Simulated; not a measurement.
The structure below was handed to an optimiser as a first guess. H9Si5 (intended: SMILES [SiH]1[SiH2][SiH2][SiH2][SiH2]1), all coordinates scaled by 0.88.

```xyz
14

Si     0.1595     1.9022     0.0788
Si     1.6962     0.5830     0.3057
Si     0.8592    -1.3004     0.3175
Si    -1.0842    -1.1171    -0.3113
Si    -1.4884     0.8882    -0.5620
H     -0.0725     2.5663     1.1745
H      2.4731     0.7900     1.3165
H      2.4958     0.6941    -0.7088
H      1.5335    -2.1375    -0.3996
H      0.9056    -1.8058     1.5061
H     -1.2911    -1.7725    -1.4046
H     -1.9012    -1.6621     0.5289
H     -1.6753     1.1375    -1.8193
H     -2.6104     1.2340    -0.0224
```
Charge 0, spin multiplicity 2.

### Question
Describe the outcome of relaxing it with B3LYP (VWN5)/def2-TZVP, unrestricted.

### Answer
After 47 energy evaluations the energy has fallen by 182.4 kcal/mol and the intended bonds are there. The end point (C1): minimum.

Final geometry:
```xyz
14

Si     0.2484     2.0782    -0.1709
Si     1.9804     0.5539     0.2662
Si     0.8463    -1.4972     0.5725
Si    -1.1283    -1.2885    -0.7011
Si    -1.8007     0.9486    -0.3540
H      0.2451     3.3159     0.6557
H      2.7906     0.9440     1.4495
H      2.8975     0.4606    -0.9001
H      1.6619    -2.6840     0.2049
H      0.4734    -1.6114     2.0077
H     -0.8097    -1.4831    -2.1407
H     -2.1738    -2.2717    -0.3177
H     -2.6312     1.4728    -1.4685
H     -2.6001     1.0619     0.8966
```

At the end point <S²> = 0.75. Bonds are judged by distance (1.2 times the sum of covalent radii, 1.32 for bridging hydrogen, 1.5 where pieces are held stiffly; atoms across a flat four-ring of two O, N, S or halogen bridges, and doubly bridged s-block atoms, are not joined).
